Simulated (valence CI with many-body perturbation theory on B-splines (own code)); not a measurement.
**Cm³¹⁺: magnetic and hyperfine properties of the levels**

Calculated by configuration interaction combined with many-body perturbation theory (CI+MBPT): five valence electrons over a frozen Dirac-Fock core [Kr] 4d10 4f14, a basis of 11 s, 11 p, 10 d, 8 f, 5 g, 2 h functions for each j, with the one-electron correlation potential Σ1, the two-electron term Σ2, the three-electron term Σ3, Breit, model QED; selected CI, second order for the rest, scaled by the run's own slope (own B-spline code, finite nucleus).

No measured spectrum was set against this ion. As an estimate, large intervals hold to a few tenths of a per cent, small ones and those within an open d or f shell to about a per cent. Among the levels kept, up to 250 cm⁻¹ of a level comes from second order outside the variational space, and about a tenth of that is noise between levels of different J, which matters for small intervals. The list stops below the first excitations out of the core.

A/g_I is the dipole constant over the nuclear g factor μ/I (μ in nuclear magnetons, uniformly magnetised nucleus), B/Q the quadrupole constant per barn. Both hold the static response of the core; the bare values leave it out. Large factors of s and p1/2 electrons are usually good to 5 to 10 %; those of open d and f shells near neutrality can be off by tens of per cent, and small factors of p3/2, d and f electrons come from cancelling terms and can be off by a factor of two or in sign, in half-filled shells by more. B is blank for J = 1/2, where it vanishes, and for nearly pure S terms. Energies count from the lowest level.

Levels are named by their leading jj configuration (3d3/2^4 stands for four electrons in 3d with j = 3/2), which in mixed levels can hold well under half, so a name can repeat and another be missing.

| Level | E (eV) | g | A/g_I (MHz) | A/g_I bare | B/Q (MHz/b) | B/Q bare |
| --- | --- | --- | --- | --- | --- | --- |
| (5s^2 5p1/2^2 5p3/2) J=3/2 | 0.00 | 1.353 | 35800 | 32600 | 79100 | 75100 |
| (5s^2 5p1/2 5p3/2^2) J=3/2 | 88.04 | 1.461 | -75100 | -74200 | 8250 | 7870 |
| (5s^2 5p1/2 5p3/2^2) J=5/2 | 91.58 | 1.197 | 149000 | 142000 | 16.3 | 43.8 |
| (5s^2 5p1/2 5p3/2^2) J=1/2 | 96.16 | 0.662 | 597000 | 575000 |  |  |
| (5s^2 5p1/2^2 5d3/2) J=3/2 | 116.70 | 0.789 | 16900 | 16100 | 13000 | 11600 |
| (5s^2 5p1/2^2 5d5/2) J=5/2 | 137.20 | 1.213 | 15300 | 14500 | 5780 | 4330 |
| (5s 5p1/2^2 5p3/2^2) J=5/2 | 163.76 | 1.467 | 358000 | 342000 | 24300 | 23200 |
| (5s 5p1/2^2 5p3/2^2) J=1/2 | 173.27 | 2.074 | 1670000 | 1600000 |  |  |
| (5s 5p1/2^2 5p3/2^2) J=3/2 | 174.23 | 1.183 | -280000 | -271000 | -16000 | -15300 |
| (5s^2 5p3/2^3) J=3/2 | 184.90 | 1.313 | 37400 | 34400 | -87700 | -83300 |

Timing: the calculation behind this took 2.1 min (wall time) on one thread of Arm Neoverse V2. The host was shared with other jobs, which can slow a run.
